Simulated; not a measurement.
Computed with an electronic-structure code on PBE0-D4/def2-TZVP structures; ΔE is electronic, products minus reactants. CCSD(T)/CBS is the MP2 limit (def2-TZVPP, def2-QZVPP) plus CCSD(T) − MP2 in def2-TZVPP, frozen cores. Functionals use def2-TZVPP. B3LYP here is the variant with VWN-RPA as its local correlation; programs differ in this. Elements past krypton have def2 core potentials. For Sn outer-core shells are correlated without core-valence functions, which leaves a few kJ/mol of doubt a bond. One conformer a species, not always the lowest.

Consider the formal exchange of groups at the Sn–C bond: `N[CH2][SnH3]` + `C#CCC` → `C#C[CH](C)[SnH3]` + CH₃NH₂.

Q: Is it downhill or uphill in electronic energy at CCSD(T)/CBS, and by how much? (An estimate is asked.)

A: The calculation gave: Downhill: ΔE = -2.8 kcal/mol.

Q: What do these levels give: PBE0-D4, B3LYP-D4, ωB97M-V, HF/def2-TZVPP, SCS-MP2/def2-TZVPP, CCSD(T)/def2-TZVPP? (Best estimate.)

A: Computed: PBE0-D4 -2.5, B3LYP-D4 -2.6, ωB97M-V -2.0, HF/def2-TZVPP -0.9, SCS-MP2/def2-TZVPP -3.1, CCSD(T)/def2-TZVPP -2.7 kcal/mol.

Largest T1 diagnostic among the species: 0.012.

The D4 term adds −1.3 kcal/mol with B3LYP and −0.8 kcal/mol with PBE0; it sums over pairs of atoms, weighted by their polarisabilities, and B3LYP, whose exchange is more repulsive, gets the larger term. In def2-TZVPP, CCSD(T) changes the Hartree–Fock value by −1.8 kcal/mol (the triples alone add −0.4 kcal/mol) and MP2 changes it by −2.9 kcal/mol.

Wall-clock times of runs on species here (7 to 13 atoms): PBE0-D4/def2-TZVPP single point (4 runs), 1.1 to 2.7 s each on 2 to 4 threads, plus one NVIDIA H100 GPU for one of the runs; PBE0-D4/def2-TZVP vibrational analysis (3 runs), 25 s to 2 min each on 2 to 4 threads. They ran on various AMD EPYC and Arm Neoverse processors (where recorded). Some hosts and some GPUs were shared with other jobs. The program was a development build.
